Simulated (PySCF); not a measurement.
Work out the structure from these simulated measurements.

Formula: C5H10N2O.

| Item | Value |
| --- | --- |
| Rotational structure | rotational constants A, B, C: 3.375, 2.025, 1.314 GHz [PBE0-D3(BJ)/def2-SVP] |
| Couplings | largest of the computed one-bond spin–spin couplings (means over like bonds): 13C–1H +145.7 (×4), 13C–1H +142.2 (×6), 13C–13C +35.2, 17O–13C +25.7, 15N–13C -21.4 (×2), 15N–13C -13.9 (×2), 15N–13C -10.9 (×2) Hz [B3LYP/pcJ-1, spin–dipole term left out for some pairs] |
| UV, first state | lowest singlet excitation: 6.16 eV (201 nm, f = 0.000) [TDDFT CAM-B3LYP/def2-SVPD] |
| Polarisability | 78.4 au [CAM-B3LYP/def2-SVPD] |
| XPS | C1s 291.6 (×2), C1s 292.0 (×2), C1s 293.6, N1s 405.3 (×2), O1s 536.4 eV [ΔSCF SCAN, pcX-2 on the ionised atom, pcseg-1 elsewhere, spin-free X2C] |
| NMR, other nuclei | isotropic shieldings of nuclei other than C and H, by class: 167 (2 N), 49 (1 O) ppm [GIAO B3LYP/pcSseg-1] |
| Triplet | lowest triplet excitation (Tamm–Dancoff): 6.03 eV [TDA CAM-B3LYP/def2-SVPD] |
| 1H NMR | chemical shifts (computed TMS as zero) by class: 2.97 (4 H), 2.73 (6 H) ppm [GIAO B3LYP/pcSseg-1] |
| 13C NMR | chemical shifts (computed TMS as zero) by class: 161.9 (1 C), 47.4 (2 C), 31.3 (2 C) ppm [GIAO B3LYP/pcSseg-1] |

The electronic properties come from PySCF, for the isolated species, density fitting. Levels stand in brackets. The structure is a single PBE0-D3(BJ)/def2-SVP conformer in the gas phase; no vibrational or solvent corrections. Each NMR value is the plain mean over a class of atoms that symmetry, rotation or inversion makes alike.

Task: Propose a structure and show how it fits.

Result: Numbering: `[CH3:1][N:2]1[CH2:3][CH2:4][N:5]([CH3:6])[C:7]1=[O:8]`. Its formula, C5H10N2O, gives 2 degrees of unsaturation: 1 ring and 1 π bond in the structure found. 5 carbons fall into 3 classes; from least to most shielded: urea-type carbonyl carbon [C7] (161.9 ppm), ring sp3 carbon bound to nitrogen [C3/C4] (47.4 ppm, 2 C), N-methyl carbon [C1/C6] (31.3 ppm, 2 C). Hydrogen classes from least to most shielded: 4 H on 2 like atoms (sp3 carbon bound to nitrogen), C3/C4 (2.97 ppm), 6 H on 2 N-methyl carbons, C1/C6 (2.73 ppm, a mean of values up to 1.9 ppm apart in this geometry). The other shieldings belong to: 167 ppm, nitrogen bound to a carbonyl carbon [N2/N5]; 49 ppm, carbonyl oxygen [O8]. The couplings run between: +145.7 Hz, sp3 carbon bound to nitrogen [C3] and its hydrogen (with 3 like pairs); +142.2 Hz, N-methyl carbon [C1] and its hydrogen (with 5 like pairs); +35.2 Hz, sp3 carbon bound to nitrogen [C3] and sp3 carbon bound to nitrogen [C4]; +25.7 Hz, carbonyl oxygen [O8] and urea-type carbonyl carbon [C7]; -21.4 Hz, nitrogen bound to a carbonyl carbon [N2] and urea-type carbonyl carbon [C7] (with 1 like pair); -13.9 Hz, nitrogen bound to a carbonyl carbon [N2] and N-methyl carbon [C1] (with 1 like pair); -10.9 Hz, nitrogen bound to a carbonyl carbon [N2] and sp3 carbon bound to nitrogen [C3] (with 1 like pair). The core levels belong to: C1s 291.6 eV, N-methyl carbon [C1/C6]; C1s 292.0 eV, sp3 carbon bound to nitrogen [C3/C4]; C1s 293.6 eV, urea-type carbonyl carbon [C7]; N1s 405.3 eV, nitrogen bound to a carbonyl carbon [N2/N5]; O1s 536.4 eV, carbonyl oxygen [O8]. The optimised geometry has point group C2 and is an asymmetric top. Structure: DMI[e] (`CN1CCN(C)C1=O`). The assignments are read from this structure; whether some other isomer fits the data as well wasn't checked.

Timing: 5 timed runs behind this (inputs of 18 atoms) took 29 s to 3.1 min of wall time each (median 65 s), on one thread (processor not recorded). Of these: B3LYP/pcSseg-1 NMR shielding, 29 s; PBE0-D3(BJ)/def2-SVP geometry optimisation, 54 s; B3LYP/pcJ-1 indirect spin-spin coupling, 1.8 min; TDDFT CAM-B3LYP/def2-SVPD, 3.1 min. The times give a sense of scale, and aren't a controlled comparison.
